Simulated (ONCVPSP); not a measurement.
Reading a pseudo-wave (Am (Z = 95))

Columns: radius, all-electron u(r) and pseudo u(r) of the 6p shell (level -23.70 eV) of americium in the configuration [Xe] 4f14 5d10 5f7 6s2 6p6 7s1.5 7p0.5; PBE, scalar-relativistic, ONCV scheme, ONCVPSP 4.0.1.

```json
{"r (bohr)": "0.165", "all-electron": "0.0186", "pseudo": "0.0252"}
{"r (bohr)": "0.330", "all-electron": "0.1584", "pseudo": "0.0971"}
{"r (bohr)": "0.495", "all-electron": "-0.3988", "pseudo": "0.2062"}
{"r (bohr)": "0.660", "all-electron": "-0.3956", "pseudo": "0.3387"}
{"r (bohr)": "0.825", "all-electron": "-0.0245", "pseudo": "0.4787"}
{"r (bohr)": "0.990", "all-electron": "0.3788", "pseudo": "0.6101"}
{"r (bohr)": "1.155", "all-electron": "0.6716", "pseudo": "0.7185"}
{"r (bohr)": "1.320", "all-electron": "0.8347", "pseudo": "0.7936"}
{"r (bohr)": "1.485", "all-electron": "0.8932", "pseudo": "0.8305"}
{"r (bohr)": "1.650", "all-electron": "0.8803", "pseudo": "0.8300"}
{"r (bohr)": "1.815", "all-electron": "0.8243", "pseudo": "0.7969"}
{"r (bohr)": "1.980", "all-electron": "0.7457", "pseudo": "0.7380"}
{"r (bohr)": "2.145", "all-electron": "0.6586", "pseudo": "0.6619"}
{"r (bohr)": "2.310", "all-electron": "0.5716", "pseudo": "0.5778"}
{"r (bohr)": "2.475", "all-electron": "0.4897", "pseudo": "0.4943"}
{"r (bohr)": "2.640", "all-electron": "0.4155", "pseudo": "0.4176"}
{"r (bohr)": "2.805", "all-electron": "0.3499", "pseudo": "0.3504"}
{"r (bohr)": "2.970", "all-electron": "0.2929", "pseudo": "0.2929"}
{"r (bohr)": "3.135", "all-electron": "0.2440", "pseudo": "0.2440"}
{"r (bohr)": "3.300", "all-electron": "0.2026", "pseudo": "0.2026"}
{"r (bohr)": "3.465", "all-electron": "0.1677", "pseudo": "0.1677"}
{"r (bohr)": "3.630", "all-electron": "0.1385", "pseudo": "0.1384"}
{"r (bohr)": "3.795", "all-electron": "0.1141", "pseudo": "0.1141"}
{"r (bohr)": "3.960", "all-electron": "0.0938", "pseudo": "0.0938"}
{"r (bohr)": "4.125", "all-electron": "0.0771", "pseudo": "0.0770"}
{"r (bohr)": "4.290", "all-electron": "0.0632", "pseudo": "0.0632"}
```

How many radial nodes do the two functions have?

The all-electron 6p function has n − l − 1 = 4 (the table is too coarse to show those close to the nucleus); the pseudo-wave has 0, since the states of the same l below it are removed with the core.

At about which radius was the pseudo-wave matched?

3.30 bohr. The columns agree to 0.0005 from 2.97 bohr on; several derivatives are matched, so the curves merge somewhat inside the radius.

Where does each function peak?

Outermost all-electron maximum near 1.49 bohr, pseudo maximum near 1.49 bohr (to the table’s step).

Is the pseudo-wave norm-conserving?

Yes: the ONCV scheme keeps the norm inside the radius equal to the all-electron one, which fixes the energy derivative of the logarithmic derivative at the level.

Timing: the ONCVPSP run behind this took 7.2 s on one thread (processor not recorded).
